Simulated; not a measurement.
`B[SiH](C)S` + CH₃SH → `CS[SiH](C)S` + BH₃ at 298.15 K and 1 bar (cleavage of the Si–B bond).

Computed with an electronic-structure code on PBE0-D4/def2-TZVP structures; ΔE is electronic, products minus reactants. CCSD(T)/CBS is the MP2 limit (def2-TZVPP, def2-QZVPP) plus CCSD(T) − MP2 in def2-TZVPP, frozen cores. This one scheme is used for every species. Each species was taken in one conformer, which may not be the lowest.

```json
{"species": "`B[SiH](C)S`", "CCSD(T)/CBS energy (Eh)": "-753.91453", "H − E (kJ/mol)": "219.7", "S (J/(mol·K))": "354.6"}
{"species": "CH₃SH", "CCSD(T)/CBS energy (Eh)": "-438.22835", "H − E (kJ/mol)": "133.0", "S (J/(mol·K))": "253.2"}
{"species": "`CS[SiH](C)S`", "CCSD(T)/CBS energy (Eh)": "-1165.62487", "H − E (kJ/mol)": "275.7", "S (J/(mol·K))": "388.3"}
{"species": "BH₃", "CCSD(T)/CBS energy (Eh)": "-26.55200", "H − E (kJ/mol)": "78.7", "S (J/(mol·K))": "188.3"}
```

H − E and S are ideal-gas, rigid-rotor, harmonic terms from PBE0-D4/def2-TZVP, for one conformer and one mirror image of each species. 1 Eh = 2625.50 kJ/mol, R = 8.31446 J/(mol·K).

**Question.** By hand: ΔE, ΔH, ΔS and ΔG.

**Answer.** ΔE = (-1165.62487) + (-26.55200) − (-753.91453) − (-438.22835) = -0.03399 Eh = -89.2 kJ/mol. Δ(H − E) = 275.7 + 78.7 − 219.7 − 133.0 = 1.7, so ΔH = -87.5 kJ/mol. ΔS = 388.3 + 188.3 − 354.6 − 253.2 = -31.2 J/(mol·K). ΔG = -87.5 − 298.15 × (-31.2)/1000 = -78.2 kJ/mol.

**Question.** By hand: the equilibrium constant, and the temperature at which ΔG would vanish if ΔH and ΔS stayed fixed.

**Answer.** log₁₀ K = −ΔG/(RT ln 10) = 13.7. ΔG = 0 at ΔH/ΔS = 2804 K, far beyond where these terms or the molecules hold.

ΔH outweighs TΔS. A doubt of 5 kJ/mol in ΔE shifts log₁₀ K by 0.9 here. Other conformers and mirror images would add mixing entropy, several J/(mol·K) or more a flexible species. These are equilibria of isolated gas molecules and say nothing of rates. Largest T1 diagnostic: 0.011 (customary marks: 0.02 for closed shells, 0.045 for open ones).

Wall times of runs on species here (4 to 13 atoms): PBE0-D4/def2-TZVPP single point (4 runs), 0.35 to 8.5 s each; CCSD(T)/def2-QZVPP single point (2 runs), 4.6 to 14 s each; PBE0-D4/def2-TZVP relaxation (4 runs), 2 s to 1.8 min each; MP2/def2-QZVPP single point (2 runs), 35 to 56 s each; PBE0-D4/def2-TZVP vibrational analysis (4 runs), 3.5 s to 5.8 min each; CCSD(T)/def2-TZVPP single point (4 runs), 0.85 s to 13 min each. They ran on 2 to 4 threads of various Arm Neoverse and Intel Xeon processors (where recorded). Some hosts were shared, so the times are rough. The program was a development build.
